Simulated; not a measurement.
Input:
A basis named .json is the Basis Set Exchange file of that set.

Input:
```yaml
crystal:
  periodic: [false, false, false]
  atoms:
    - {symbol: C, position_ang: [-1.94731495, 0.26320603, 0.24700152]}
    - {symbol: C, position_ang: [-1.62624692, -1.08693096, 0.27518480]}
    - {symbol: O, position_ang: [-0.32858452, -1.28584617, 0.11182678]}
    - {symbol: C, position_ang: [0.25209665, -0.03747676, -0.03179705]}
    - {symbol: C, position_ang: [-0.75095119, 0.93909570, 0.05108343]}
    - {symbol: C, position_ang: [1.60953770, -0.00519528, -0.21535527]}
    - {symbol: O, position_ang: [2.22676604, 1.12960266, -0.35788635]}
    - {symbol: H, position_ang: [-2.93302779, 0.68270310, 0.35693584]}
    - {symbol: H, position_ang: [-2.23433964, -1.96915912, 0.40317325]}
    - {symbol: H, position_ang: [-0.59665599, 2.00348556, -0.02571583]}
    - {symbol: H, position_ang: [2.17133571, -0.93527463, -0.24157337]}
    - {symbol: H, position_ang: [3.18450772, 1.03200082, -0.48104786]}
basis:
  gaussian:
    orbitals: cc-pVTZ
    fitting: {mean_field: def2-universal-jkfit, correlation: cc-pVTZ-RIFIT.json}
total_charge: 1
magnetization: {spin_polarized: false}
correlation: {method: mp2, electrons: outside_noble_gas}
```

Problem. What final total energy does it print?

Solution. -343.04919 Eh (RI-MP2/cc-pVTZ). The basis has 280 functions.

It need not be the lowest isomer of its formula.
